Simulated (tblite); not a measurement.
Q: Give a GFN2-xTB geometry of `C(CC#CC)(O[SiH3])=O`.

A: 
```xyz
16
C5H8O2Si angstrom
C      3.259    0.793    0.322
C      2.092   -0.059    0.248
C      1.144   -0.791    0.199
C     -0.032   -1.639    0.116
C     -1.139   -0.823   -0.521
O     -1.432   -0.864   -1.685
O     -1.750   -0.026    0.342
Si    -2.956    1.023   -0.117
H      3.813    0.588    1.238
H      2.956    1.839    0.319
H      3.908    0.609   -0.533
H     -0.335   -1.949    1.119
H      0.179   -2.512   -0.506
H     -4.062    0.260   -0.686
H     -3.238    1.575    1.200
H     -2.415    1.985   -1.069
```

Orientation and origin are arbitrary. Atoms count from 1 in this order. The C–O distances run from 1.201 Å (C5=O6, drawn double) to 1.324 Å (C5–O7, drawn single), a spread of 0.123 Å. Si8 (oxygen-bound silicon) is distorted tetrahedral (angles from 97.5° to 114.3°). The C–C distances run from 1.198 Å (C2≡C3, drawn triple) to 1.516 Å (C4–C5, drawn single), a spread of 0.318 Å.

Bonds between heavy atoms (Å): C1–C2 1.446, C2≡C3 1.198, C3–C4 1.453, C4–C5 1.516, C5=O6 1.201, C5–O7 1.324, O7–Si8 1.663.

Computed geometry: GFN2-xTB, gas phase.

Point group: C1 (no symmetry element, even within 0.4 Å). Its lowest GFN2-xTB frequency is 14i cm⁻¹, too small to tell a flat minimum from a shallow saddle. One conformer, not necessarily the lowest (C3–C4–C5–O6 97°, C4–C5–O7–Si8 177°). 3 starts were optimised and ended at 0.00, 0.44 and 0.54 kcal/mol (GFN2-xTB); the lowest of these is shown.

Wall times with 16 atoms in the input: GFN2-xTB harmonic vibrations run, 1.1 s; GFN2-xTB geometry optimisation, 2.5 s. They ran on one thread of Intel Xeon at 2.5 GHz. Each time covers all that its run computed. The hosts were shared with other jobs, which can slow a run.
